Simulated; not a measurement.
Reactions of CH3BClF, SMILES `BC(F)Cl`.

Gas-phase electronic energies from the program, PBE0-D4/def2-TZVP geometries. CBS: MP2 limit from def2 TZ/QZ plus the TZ coupled-cluster correction, frozen cores. This one scheme is used for every species. Functionals use def2-TZVPP. For Br, Ga, Ge outer-core shells are correlated without core-valence functions, which leaves a few kJ/mol of doubt a bond. Scalar relativity is left out up to krypton. Each species was taken in one conformer, which may not be the lowest. Close contacts that the SMILES don't draw, and that count in the energies: Cl···B 2.15 Å in `BC(F)Cl`; Cl···B 2.39 Å in `CBC(F)Cl`.

| reaction | ωB97X-V (eV) | CCSD(T)/CBS(def2) (eV) |
| --- | --- | --- |
| `BC(F)Cl` + `C=C[NH][GeH3]` → `B[N]([GeH3])C=C` + `FCCl` | -1.38 | -1.46 |
| `BC(F)Cl` + HBr → `FC(Cl)Br` + BH₃ | 0.83 | 0.85 |
| `BC(F)Cl` + `OCF` → `B[C@@H](F)[C@H](O)F` + HCl | -0.30 | -0.28 |
| `BC(F)Cl` + `C[SiH2]N(C)[SiH3]` → `CBC(F)Cl` + `CN([SiH3])[SiH3]` | -0.09 | -0.06 |
| `BC(F)Cl` + `OC[SiH](F)F` → `BOC[SiH](F)F` + `FCCl` | -1.46 | -1.46 |
| `BC(F)Cl` + `CCC(O)Cl` → `OBC(F)Cl` + `CCCCl` | -2.08 | -2.11 |
| `BC(F)Cl` + `F[SiH2]N[SiH](F)F` → `BN[SiH](F)F` + `F[SiH2]C(F)Cl` | -0.30 | -0.27 |
| `BC(F)Cl` + `N#CO` → `BOC#N` + `FCCl` | -1.20 | -1.21 |
| `BC(F)Cl` + `[OH][Ga]([Cl])[O][SiH3]` → `B[O][Ga]([Cl])[O][SiH3]` + `FCCl` | -1.29 | -1.27 |
| `BC(F)Cl` + `CC[SiH2]C` → `BCC[SiH2]C` + `FCCl` | 0.11 | 0.13 |

Largest T1 diagnostic: 0.016, for `BOC#N`.

Wall times of runs on species here (2 to 16 atoms): PBE0-D4/def2-TZVPP single point (27 runs), 0.2 to 9 s each on 2 to 4 threads, plus one NVIDIA H100 GPU for 3 of the runs; PBE0-D4/def2-TZVP vibrational analysis (20 runs), 1.5 s to 3.3 min each on 2 to 4 threads, plus one NVIDIA H100 GPU for 2 of the runs. They ran on various AMD EPYC, Arm Neoverse and Intel Xeon processors (where recorded). Some hosts and some GPUs were shared, and the program was a development build.
